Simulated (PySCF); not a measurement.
Relativistic effects on the NMR shieldings of `F[Te]F`, F2Te

Bonds: Te1-F2 1.927 Å, Te1-F3 1.926 Å.

Method: GIAO shieldings at PBE0/pcJ-1 (dyall-v2z on Te), gas phase, Gaussian nuclear model, PBE0-D3(BJ)/def2-SVP geometry; PySCF 2.14 with density-fitted X2C routines.

Equivalent atoms are averaged.

Isotropic shieldings, without relativity:
```json
{"atoms": "Te1", "σ (ppm)": "-3286"}
{"atoms": "F2/F3", "σ (ppm)": "452.3"}
```

**Question.** How do these values change with scalar relativity and with spin–orbit coupling?

**Answer.** 
```json
{"atoms": "Te1", "place against the nearest atom past Zn": "itself", "scalar change": "-930", "spin change": "+1017", "σ, full (ppm)": "-3199"}
{"atoms": "F2/F3", "place against the nearest atom past Zn": "bonded", "scalar change": "-12.3", "spin change": "-12.1", "σ, full (ppm)": "428.0"}
```

Scalar change: spin-free X2C less non-relativistic. Spin change: spin–orbit X2C less spin-free X2C; at a heavy nucleus it also holds the spin-dependent field terms, which shield all compounds of the element alike (a few ppm at F already).

**Question.** How much does spin–orbit coupling lower the total energy, and what happens to the HOMO–LUMO gap?

**Answer.** With screened-nuclear spin–orbit coupling the energy falls by 29.6 eV, nearly all of it in the cores of the heavy atoms; the gap goes from 3.99 to 4.06 eV.

Cost: 3 timed runs behind this (PBE0/pcJ-1 Te:dyall-v2z NMR shielding; inputs of 3 atoms) took 12 to 58 s of wall time each, on one thread of Arm Neoverse V2. The hosts were shared, so the times are rough.
